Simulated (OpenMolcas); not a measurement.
Pa4+ among 8 point charges of -1 e arranged as a cube (Oh).

```
Program             : OpenMolcas 26.06
Method              : CASSCF
Basis               : ANO-RCC-VTZP [9s8p6d4f2g1h]
Scalar Hamiltonian  : DKH2, point nucleus
Active space        : 1 electron in 7 orbitals (5f)
State averaging     : 2S+1 = 2 odd, 7 roots
Spin-orbit coupling : state interaction with AMFI integrals over the reference wave functions
```

All point charges move together. At R = 2.31 Å the width of the lowest J multiplet is 923 cm-1, and at R = 2.71 Å it is 454 cm-1.

Task: A third run gives 612 cm-1. What distance was it run at?

Result: With a power law R^-n the two known points give n = -ln(454 / 923) / ln(2.71 / 2.31) = 4.44. Then R = 2.31 × (923 / 612)^(1/4.44) = 2.534 Å. The run was at 2.54 Å, so the estimate is off by -0.006 Å.

This is an electrostatic model: the charges have no orbitals. No measured value stands beside these numbers.

Timing: 3 timed runs behind this took 4.3 to 6.2 s of wall time each, on one thread (processor not recorded).
